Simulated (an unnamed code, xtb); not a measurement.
# Relative energy of two structures of BH8NSbSi+

Structure I: a singlet given by its coordinates. Structure II: a singlet given by its coordinates. Both are isolated ions in the gas phase, relaxed with B3LYP-D3(BJ)/def2-SVP.

I (Å):

```xyz
12

B    -1.8147    0.1239    1.6523
N    -0.3242    0.6149    1.4497
Sb   -1.4779   -1.6508   -0.6617
Si    0.6128   -0.8207    0.6898
H    -1.8788   -0.8018    2.4177
H    -2.6510    0.9896    1.6513
H    -0.2843    1.4583    0.8646
H     0.0508    0.8970    2.3659
H     0.9820   -1.6745    1.8394
H     1.7630   -0.2728   -0.0652
H    -2.2842   -0.3867    0.4063
H    -1.1944   -0.3312   -1.7374
```

Close contacts (Å): B1–N2 1.58, N2–Si4 1.88, Sb3–Si4 2.62, B1–H5 1.20, B1–H6 1.20, B1–H11 1.43, N2–H7 1.03, N2–H8 1.03, Sb3–H11 1.84, Sb3–H12 1.73, Si4–H9 1.48, Si4–H10 1.48.

II (Å):

```yaml
atoms:
  - { symbol: B, position_ang: [-0.1059, 0.1974, 0.6387] }
  - { symbol: N, position_ang: [-1.2130, 1.3178, 0.8712] }
  - { symbol: Sb, position_ang: [-0.8389, -2.1515, -0.4091] }
  - { symbol: Si, position_ang: [-0.0449, -1.3484, 1.9323] }
  - { symbol: H, position_ang: [-1.3118, 1.9509, 0.0672] }
  - { symbol: H, position_ang: [-2.1468, 0.9485, 1.0859] }
  - { symbol: H, position_ang: [-0.9379, 1.9025, 1.6710] }
  - { symbol: H, position_ang: [0.9631, 0.6661, 0.3409] }
  - { symbol: H, position_ang: [-1.1269, -1.4848, 2.9388] }
  - { symbol: H, position_ang: [1.2695, -1.8981, 2.3271] }
  - { symbol: H, position_ang: [-2.4267, -1.6628, 0.0653] }
  - { symbol: H, position_ang: [-0.4107, -0.2566, -0.6032] }
```

Close contacts (Å): B1–N2 1.59, B1–Sb3 2.67, B1–Si4 2.02, Sb3–Si4 2.60, B1–H8 1.20, B1–H12 1.36, N2–H5 1.03, N2–H6 1.03, N2–H7 1.03, Sb3–H11 1.73, Sb3–H12 1.95, Si4–H9 1.48, Si4–H10 1.48.

Energies in hartree; the thermal terms are from B3LYP-D3(BJ)/def2-SVP harmonic frequencies (ideal gas, rigid rotor, one conformer each, 298.15 K, 1 atm) and include the zero-point energy:

```
                              I           II
E, CCSD(T)/def2-SVP  −612.171293  −612.165672
    E, MP2/def2-SVP  −612.091482  −612.085723
  E, MP2/def2-TZVPP  −612.616500  −612.606611
  zero-point energy     0.083095     0.086010
       H(298 K) − E     0.091001     0.094096
       G(298 K) − E     0.050953     0.053994
```

Problem. Correct the CCSD(T) difference for the basis set by the MP2 change, then work out ΔE, ΔE₀, ΔH and ΔG for I → II in kcal/mol (1 Eh = 627.51 kcal/mol) and the equilibrium ratio [II]/[I].

Solution. 1. Differences II − I: CCSD(T) +0.005621, MP2 in the small set +0.005759, MP2 in the large set +0.009889 Eh.
2. ΔE = +0.005621 + (+0.009889 − (+0.005759)) = +0.009751 Eh = +6.12 kcal/mol.
3. ΔE₀ = ΔE + ΔZPE = +0.009751 + (+0.002915) Eh = +7.95 kcal/mol.
4. ΔH = ΔE + (+0.003095) Eh = +8.06 kcal/mol.
5. ΔG = ΔE + (+0.003041) Eh = +8.03 kcal/mol, so ΔS = (ΔH − ΔG)/T = +0.5 J/(mol K).
6. kT = 0.9442 mEh, so K = [II]/[I] = exp(−ΔG/kT) = exp(−13.55) ≈ 1.3 × 10^−6.

Structure I is favoured at this temperature. An error of 1 kcal/mol in ΔG would change K by a factor of 5.4. Mirror images and further conformers aren't counted.

Other levels gave ΔE = +5.8 (B3LYP-D3(BJ)/def2-SVP); +8.9 (HF/def2-SVP); +3.6 (MP2/def2-SVP); +3.5 (CCSD(T)/def2-SVP) kcal/mol. The correlated steps freeze 11 core orbitals; the filled d shell of Sb is correlated, in a basis made for valence electrons. Atoms past krypton carry core potentials in the def2 sets, without spin–orbit terms. Programs: unnamed code.

Hardware: 12 runs behind this (inputs of 12 atoms), on 2 threads of Intel Xeon Platinum 8375C (Ice Lake). The unnamed code was a development build.
